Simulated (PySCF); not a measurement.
MP2, SCS-MP2 and SOS-MP2 from spin components

System: C$_{2}$H$_{6}$N (SMILES CC[NH-]), charge -1, singlet, at a GFN2-xTB geometry. Level: PySCF with MP2/def2-SVP. Sums are taken with unrounded values, so a last digit can differ.

Here is a job for PySCF.
```python
from pyscf import gto, scf, mp

mol = gto.Mole()
mol.atom = '''
    C     1.191191   -0.382927    0.007172
    C    -0.131227    0.521680    0.020645
    N    -1.347911   -0.107551    0.083890
    H     2.099467    0.229158    0.017145
    H     1.194065   -1.037068    0.879195
    H     1.200633   -1.006310   -0.888497
    H     0.068229    1.238652   -0.896924
    H    -0.027302    1.178907    0.908696
    H    -1.459500   -0.683001   -0.773743
'''
mol.basis = 'def2-svp'
mol.charge = -1
mol.spin = 0
mol.verbose = 4
mol.build()

mf = scf.RHF(mol)
mf.kernel()

pt = mp.MP2(mf)
pt.kernel()
print('E(MP2) = %.10f' % pt.e_tot)
```

It gave an SCF energy of -133.462114 Eh, a same-spin correlation energy of -0.113368 Eh and an opposite-spin one of -0.370383 Eh.

**Question.** Work out the MP2, SCS-MP2 (6/5 and 1/3) and SOS-MP2 (1.3 and 0) correlation and total energies.

**Answer.** MP2: -0.370383 + (-0.113368) = -0.483751 Eh, total -133.945865 Eh, as the program printed. SCS-MP2: 1.2 × (-0.370383) + (-0.113368)/3 = -0.482249 Eh, total -133.944363 Eh. SOS-MP2: 1.3 × (-0.370383) = -0.481498 Eh, total -133.943612 Eh. Opposite spins carry 77 % of the MP2 correlation; same-spin pairs are already kept apart by exchange.
